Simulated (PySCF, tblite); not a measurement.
Species: C7H14Ge.
Geometry (PBE0-D3(BJ)/def2-SVP, Å), atoms numbered from 1 in this order:
```xyz
22
C7H14Ge angstrom
C      2.545   -0.074    0.156
C      1.565   -0.275    1.332
C      0.434    0.388    0.508
C     -0.766   -0.487    0.202
C     -1.655   -0.855    1.419
Ge    -3.207   -0.877    0.198
C     -1.807    0.120   -0.776
C      1.427    0.612   -0.659
H      3.411    0.566    0.381
H      2.926   -1.006   -0.287
H      1.369   -1.326    1.599
H      1.836    0.260    2.254
H      0.072    1.330    0.953
H     -0.396   -1.431   -0.243
H     -1.744   -0.005    2.115
H     -1.362   -1.746    1.991
H     -3.546   -2.259   -0.393
H     -4.506   -0.155    0.609
H     -1.627   -0.044   -1.847
H     -1.931    1.202   -0.601
H      1.616    1.668   -0.904
H      1.148    0.097   -1.591
```

Jobs on this species (22 atoms, 88 electrons) with PySCF (density fitting) and tblite. Hardware of each: one thread, Intel Xeon at 2.50 GHz (x86_64), shared host. Times come from a shared host and carry two figures at best.

| level and settings | work | basis functions | SCF cycles | wall time |
| --- | --- | --- | --- | --- |
| PBE0/pcSseg-1 | shieldings, ring-centre shieldings, charges and field gradients | 230 | ? | ? |
| PBE0-D3(BJ)/def2-SVP, grid level 1 | geometry optimisation from a GFN2-xTB start shaken at random | 200 | ? | ? |
| PBE0/def2-SVPD | 10 singlets by full TDDFT, 4 Tamm–Dancoff triplets, polarisability, ΔSCF ions | 290 | ? | ? |
| PBE0/pcSseg-1, IEF-PCM dimethylsulfoxide | shieldings, ring-centre shieldings | 230 | 11 | 2.1 min |
| PBE0/pcSseg-1, IEF-PCM benzene | shieldings, ring-centre shieldings, charges and field gradients | 230 | 11 | 2.0 min |
| GFN2-xTB | L-BFGS relaxation | – | – | – |
| GFN2-xTB | Hessian by finite differences | – | – | – |
| KT3/pcSseg-1 | shieldings, ring-centre shieldings | 230 | 12 | 2.7 min |

Problem. Fill in the missing figures.

Solution. 
- PBE0/pcSseg-1; shieldings, ring-centre shieldings, charges and field gradients: 2.1 min, 11 SCF cycles
- PBE0-D3(BJ)/def2-SVP, grid level 1; geometry optimisation from a GFN2-xTB start shaken at random: 14 min, 108 SCF cycles
- PBE0/def2-SVPD; 10 singlets by full TDDFT, 4 Tamm–Dancoff triplets, polarisability, ΔSCF ions: 19 min, 11 SCF cycles
